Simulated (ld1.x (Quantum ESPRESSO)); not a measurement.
**Ce PAW: all-electron and pseudo phase curves**

ld1.x (Quantum ESPRESSO) 7.5 input, shortened:

```
&input
   title='Ce', zed=58., rel=1, dft='PBE', iswitch=3,
   config='[Xe] 4f1 5d1 6s2 6p0'
 /
 &inputp
   pseudotype=3, lpaw=.true., tm=.true., lloc=-1, rcloc=2.05,
   nlcc=.true., new_core_ps=.true., rcore=1.70,
   which_augfun='PSQ', rmatch_augfun_nc=.true.
 /
8
5S  1  0   2.00   0.00  2.25  2.55  0.0
6S  2  0   2.00   0.00  2.25  2.55  0.0
5P  2  1   6.00   0.00  2.80  3.00  0.0
6P  3  1   0.00   0.00  2.80  3.00  0.0
5D  3  2   1.00   0.00  2.95  4.10  0.0
5D  3  2   0.00   0.25  2.95  4.10  0.0
4F  4  3   1.00   0.00  1.45  1.70  0.0
4F  4  3   0.00   1.30  1.45  1.70  0.0
 &test
   configts(1)='4f1 5s2 5p6 5d1 6s2 6p0'
 /
```

The phase is arctan(r·u′/u) with u = r·R(r), unwrapped; energies in Ry, scanned from -5 to 5 Ry. A pole is an energy at which the radial function vanishes at the test radius. The pseudo phase is shifted by a multiple of π to meet the all-electron one at the reference energy, and phase errors are pseudo minus all-electron; the curves can meet again beyond the range given. Levels narrower than the energy grid can be missing from the lists of poles.

**Question.** For each channel, where are the poles, and over which energies does the pseudopotential scatter like the atom?

**Answer.**

```json
{"channel": "s", "radius (bohr)": "4.46", "reference energy (Ry)": "-0.28", "poles, all-electron": "0.32, 3.38", "poles, pseudo": "0.32, 3.35, 4.06", "unbroken range about the reference energy with phases within 0.05 rad": "below 3.9", "phase error 1 Ry above the reference energy (rad)": "+0.000"}
{"channel": "p", "radius (bohr)": "4.46", "reference energy (Ry)": "-0.10", "poles, all-electron": "-1.70, 0.90, 4.14", "poles, pseudo": "-1.70, 0.87, 3.63", "unbroken range about the reference energy with phases within 0.05 rad": "below 1.6", "phase error 1 Ry above the reference energy (rad)": "-0.008"}
{"channel": "d", "radius (bohr)": "4.46", "reference energy (Ry)": "-0.22", "poles, all-electron": "-0.08, 2.04", "poles, pseudo": "-0.48, -0.09, 0.85", "unbroken range about the reference energy with phases within 0.05 rad": "-0.3 to 0.4", "phase error 1 Ry above the reference energy (rad)": "-1.671"}
{"channel": "f", "radius (bohr)": "4.46", "reference energy (Ry)": "-0.40", "poles, all-electron": "1.41, 3.83", "poles, pseudo": "1.41, 3.84", "unbroken range about the reference energy with phases within 0.05 rad": "the whole range", "phase error 1 Ry above the reference energy (rad)": "+0.000"}
```

The ghost test of this file was not conclusive. Its overlap operator is not positive definite in a basis up to 400 Ry (lowest eigenvalue p -0.17, d -2.79), so the file is unfit for use: the generalised eigenproblem breaks down once the basis is large enough, and its test numbers describe a broken file.

Phases in the s channel:

```
E (Ry)  all-electron  pseudo
 -5.00         1.466   1.466
 -4.48         1.459   1.459
 -3.96         1.451   1.451
 -3.44         1.440   1.440
 -2.92         1.432   1.432
 -2.40         1.410   1.410
 -1.88         1.381   1.381
 -1.36         1.330   1.330
 -0.84         1.190   1.190
 -0.32        -0.346  -0.346
  0.20        -1.520  -1.520
  0.72        -1.690  -1.690
  1.24        -1.915  -1.914
  1.76        -3.724  -3.714
  2.28        -4.520  -4.519
  2.80        -4.646  -4.646
  3.32        -4.707  -4.709
  3.84        -4.755  -4.780
  4.36        -4.812  -7.926
  4.88        -4.929  -8.019
```

The run behind this took 2.1 s of wall time on one thread (processor not recorded).
